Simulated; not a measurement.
Correlation energies from several functionals, in hartree. Species: Ac43+ [Kr] 4d10; Eu2+ [Xe] 4f7; Kr [Kr]. Method: non-relativistic Kohn-Sham, LDA (Slater exchange, Perdew-Wang correlation), spin-polarised, spherical densities, point nucleus; computed with a radial shooting solver on a logarithmic mesh with Libxc functionals. Every spin shell is full or empty, so the densities are truly spherical. Functionals are evaluated on that one density, not self-consistently.

PW92: Ac43+ -5.7205; Eu2+ -6.1121; Kr -3.2683
Wigner: Ac43+ -2.5558; Eu2+ -3.2203; Kr -1.9084
PBE: Ac43+ -2.9198; Eu2+ -3.4892; Kr -1.7625
PBEsol: Ac43+ -3.3111; Eu2+ -3.9289; Kr -2.0131
LYP: Ac43+ -2.6266; Eu2+ -3.2040; Kr -1.7497
OP (B88): Ac43+ -2.6327; Eu2+ -3.1283; Kr -1.6891
TPSS: Ac43+ -2.9227; Eu2+ -3.4902; Kr -1.7660
SCAN: Ac43+ -2.9015; Eu2+ -3.5204; Kr -1.7599
B95: Ac43+ -4.0432; Eu2+ -4.3115; Kr -2.1110
Tao-Mo: Ac43+ -2.8417; Eu2+ -3.3944; Kr -1.6838

Cost: 3 timed runs behind this took 0.27 to 0.39 s of wall time each, on one thread (processor not recorded).
